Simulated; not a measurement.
Computed with an electronic-structure code on PBE0-D4/def2-TZVP structures; ΔE is electronic, products minus reactants. CBS: MP2 limit from def2 TZ/QZ plus the TZ coupled-cluster correction, frozen cores. This one scheme is used for every species. DFT in def2-TZVPP. Each species was taken in one conformer, which may not be the lowest.

`BS[SiH](C)Cl` → `BSC` + `[SiH]Cl`  (silylene formation by 1,1-elimination)

```csv
species,CAM-B3LYP-D4 energy (Eh)
`BS[SiH](C)Cl`,-1214.61003
`BSC`,-464.17107
`[SiH]Cl`,-750.32329
```

Problem. Work out ΔE.

Solution. ΔE = (-464.17107) + (-750.32329) − (-1214.61003) = 0.11567 Eh = +303.7 kJ/mol. CCSD(T)/CBS gives +308.4 kJ/mol.

Largest T1 diagnostic among the species: 0.014.

From r2SCAN to r2SCAN0 (25 % exact exchange), in def2-TZVPP and without D4, ΔE moves by +5.3 kJ/mol. At CCSD(T), def2-SVP lies −24.9 kJ/mol from the extrapolated value and def2-TZVPP −7.8 kJ/mol. Leaving LDA and LC-ωPBE aside and taking each functional with its dispersion term where it has one, the values, not all of them listed here, spread over 51.1 kJ/mol, from BLYP-D4 to r2SCAN0-D4. LDA lies +35.6 kJ/mol from PBE without D4.

Wall times of runs on species here (3 to 11 atoms): CCSD(T)/def2-SVP single point (3 runs), 0.55 to 3 s each; PBE0-D4/def2-TZVP vibrational analysis (3 runs), 11 s to 1.8 min each. They ran on 2 to 4 threads (processor not recorded). The program was a development build.
